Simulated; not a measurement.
Results of a calculation; reference values are marked as such.
Kr3+, 33 electrons, occupied as [Ar] 3d10 4s2 4p3. Level of theory: Dirac Kohn-Sham, BLYP, spin-unpolarised, spherical densities, finite nucleus; open shells fill j = l - 1/2 first; Fermi nuclear charge, rms radius 4.1884 fm (a radial shooting solver on a logarithmic mesh with Libxc functionals).

Normalised radial functions P(r) = r R(r) (large component), r in bohr:

```
   r/bohr * 4d3/2, o 4d5/2 (the largest magnitude, 0.681, reaches the edge; | marks zero, & curves that meet)
 0.003189                             &
 0.004185                             &
 0.005538                             &
 0.007269                             &
 0.009541                             &
  0.01262                             &
  0.01657                             &
  0.02175                             &
  0.02855                             &
  0.03777                             &
  0.04958                             |&
  0.06508                             |&
  0.08611                             | &
    0.113                             |   &
   0.1484                             |     &
   0.1963                             |       &
   0.2577                             |          &
   0.3382                             |           &
   0.4475                             |          &
   0.5873                             |     &
   0.7709                           & |
     1.02                 &           |
    1.339        &                    |
    1.757  &                          |
    2.325  &                          |
    3.052         &                   |
    4.006                  &          |
    5.301                         &   |
    6.958                            &|
```

4d3/2 (empty): eigenvalue -22.225 eV, 1 radial node at r = 0.723 bohr, <r> = 2.36 bohr, 90 % of the charge inside 3.58 bohr. 4d5/2 (empty): eigenvalue -22.144 eV, 1 radial node at r = 0.728 bohr, <r> = 2.37 bohr, 90 % of the charge inside 3.60 bohr.

Timing: the calculation behind this needed 0.13 s on one thread (processor not recorded).
